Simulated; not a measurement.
Consider the ligand exchange at the Si–C bond: `CC1([SiH3])BO1` + `[NH2][AlH][Cl]` → `[SiH3][NH][AlH][Cl]` + `CC1BO1`.

Calculated with an electronic-structure code (gas phase, PBE0-D4/def2-TZVP geometries, no zero-point term in ΔE). CCSD(T)/CBS is the MP2 limit (def2-TZVPP, def2-QZVPP) plus CCSD(T) − MP2 in def2-TZVPP, frozen cores. Functionals use def2-TZVPP. B3LYP here is the variant with VWN-RPA as its local correlation; programs differ in this. Each species was taken in one conformer, which may not be the lowest.

```
             level  ΔE (kcal/mol)
            PBE-D4          -11.8
         r2SCAN-D4          -13.4
              PBE0          -13.4
             B3LYP          -14.2
    MP2/def2-TZVPP          -14.4
SCS-MP2/def2-TZVPP          -15.0
    MP2/def2-QZVPP          -14.3
      HF/CBS(def2)          -17.8
```

Task: What does CCSD(T)/CBS give? (Best estimate.)

Result: the program gave: -14.0 kcal/mol. The listed levels differ from it by 2.2, 0.6, 0.6, -0.2, -0.4, -1.0, -0.3, -3.8 kcal/mol.

Largest T1 diagnostic among the species: 0.015.

From PBE to PBE0 (25 % exact exchange), in def2-TZVPP and without D4, ΔE moves by −1.3 kcal/mol. In def2-TZVPP, CCSD(T) changes the Hartree–Fock value by +3.3 kcal/mol (the triples alone add +0.6 kcal/mol) and MP2 changes it by +3.2 kcal/mol.

CCSD(T)/CBS has its own doubt, a few kJ/mol and more with outer-core shells, so smaller differences from it don't rank the levels.

Wall times of runs on species here (6 to 12 atoms): PBE-D4/def2-TZVPP single point (4 runs), 0.9 to 4.1 s each on 2 to 4 threads; PBE0-D4/def2-TZVP vibrational analysis (3 runs), 23 s to 3.2 min each on 2 threads. They ran on various AMD EPYC and Arm Neoverse processors (where recorded). Some hosts were shared, so the times are rough. The program was a development build.
